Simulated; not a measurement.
## Energy profile

The step: C₂H₈BN ([CH3][CH2][BH][NH2]) → BNH₂ ([BH][NH]) + C₂H₆ (CC); bonds formed: C2–H5; bonds broken: B1–C2, N4–H5 (atoms numbered as in the saddle structure below).

```
12
angstrom
B -0.5866 0.6985 0.8773
C 0.7369 -0.0820 -0.0623
C 0.1594 -1.3275 -0.7116
N -0.7862 1.9265 0.3784
H 0.1504 1.0761 -0.2326
H -0.9886 -0.0819 1.6913
H 1.3701 -0.2840 0.8047
H 1.4166 0.4300 -0.7661
H 0.9474 -2.0076 -1.0421
H -0.4825 -1.8719 -0.0165
H -0.4458 -1.0653 -1.5821
H -1.4913 2.5892 0.6617
```

Electronic energies by CCSD(T) at an estimated basis limit (MP2 extrapolated from triple and quadruple zeta, plus CCSD(T) − MP2 in triple zeta), on PBE0-D4/def2-TZVP structures; C$_{2}$H$_{8}$BN, closed shell; no counterpoise correction. Computed with an electronic-structure code (basis: def2-TZVPP and def2-QZVPP); correlated methods freeze the cores. Extrapolation: Hartree–Fock as exp(−7.88 √X), correlation as X^−2.97.

**Question.** Give the profile in eV, counted from the start structure. (Judge from chemistry; the value comes from the calculation.)

**Answer.** The calculation gives:
```csv
point,eV
start structure,0.000
saddle,3.472
end structure,1.332
"separated: BNH$_{2}$ (linked as [BH][NH]; B1, N4, H6, H12; singlet) + C$_{2}$H$_{6}$ (linked as [CH3][CH3]; C2, C3, H5, H7, H8, H9, H10, H11; singlet)",1.374
```

The T1 diagnostic stays at or below 0.017.

For scale, one of the runs: CCSD(T)/def2-TZVPP, 236 basis functions, launched by `dft run in.yaml --threads 4 --pin off --events-out ev --progress --plain --max-ram 9574MiB`. The run took 110 s on 4 CPU threads of an Intel Xeon (shared host), with 4.5 GiB of host memory at its peak.
